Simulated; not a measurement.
The same ligand exchange along the group B, Al, In.

Computed with an electronic-structure code on PBE0-D4/def2-TZVP structures; ΔE is electronic, products minus reactants. CCSD(T)/CBS adds triple-zeta CCSD(T) − MP2 to the extrapolated MP2 energy (def2 sets, frozen cores). This one scheme is used for every species. Functionals use def2-TZVPP. def2 core potentials past Kr. For In outer-core shells are correlated without core-valence functions, which leaves a few kJ/mol of doubt a bond. Each species was taken in one conformer, which may not be the lowest.

| reaction | CCSD(T)/CBS(def2) (kJ/mol) |
| --- | --- |
| `OB(Cl)O[SiH3]` + CH₃OH → `COB(O)O[SiH3]` + HCl | ? |
| `[OH][Al]([Cl])[O][SiH3]` + CH₃OH → `C[O][Al]([OH])[O][SiH3]` + HCl | 30 |
| `[OH][In]([Cl])[O][SiH3]` + CH₃OH → `C[O][In]([OH])[O][SiH3]` + HCl | 90 |

(1) Fill in the missing values. (Best estimate.)

Largest T1 diagnostic: 0.016, for `C[O][In]([OH])[O][SiH3]`.

Answers

(1) Computed: `OB(Cl)O[SiH3]` + CH₃OH → `COB(O)O[SiH3]` + HCl: -31.8 kJ/mol.

Wall-clock times of runs on species here: PBE0-D4/def2-TZVP vibrational analysis (6 runs), 1.5 s to 4.5 min each. They ran on 2 to 4 threads of various AMD EPYC, Arm Neoverse and Intel Xeon processors (where recorded), plus one NVIDIA H100 GPU for one of the runs. Some shared hosts and GPUs; development build.
